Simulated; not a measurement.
Compare A (`OC[SiH](F)S`) with its isomer B (`OC(F)([SiH3])S`).

Computed with an electronic-structure code on PBE0-D4/def2-TZVP structures; ΔE is electronic, products minus reactants. CCSD(T)/CBS adds triple-zeta CCSD(T) − MP2 to the extrapolated MP2 energy (def2 sets, frozen cores). Functionals use def2-TZVPP. B3LYP here is the variant with VWN-RPA as its local correlation; programs differ in this. One conformer a species, not always the lowest.

Q: Which isomer does CCSD(T)/CBS put lower? Give the gap. (Best estimate.)

A: Computed: A, by 297.6 kJ/mol.

Q: Give E(B) − E(A) in kJ/mol with r2SCAN-D4, B3LYP-D4, CCSD(T)/def2-TZVPP, MP2/def2-TZVPP, B2PLYP, ωB97M-V, PBE-D4. (An estimate is asked.)

A: Computed: r2SCAN-D4 288.3, B3LYP-D4 286.9, CCSD(T)/def2-TZVPP 292.3, MP2/def2-TZVPP 304.5, B2PLYP 294.1, ωB97M-V 289.7, PBE-D4 275.0. None reverses the order clearly.

Largest T1 diagnostic: 0.013.

From PBE to PBE0 (25 % exact exchange), in def2-TZVPP and without D4, E(B) − E(A) moves by +11.5 kJ/mol.

Wall times of runs on species here (10 atoms): PBE-D4/def2-TZVPP single point (2 runs), 2 to 2.3 s each; CCSD(T)/def2-TZVPP single point (2 runs), 2 to 2.3 min each. They ran on 4 threads of Arm Neoverse V2. The hosts were shared with other jobs. The program was a development build.
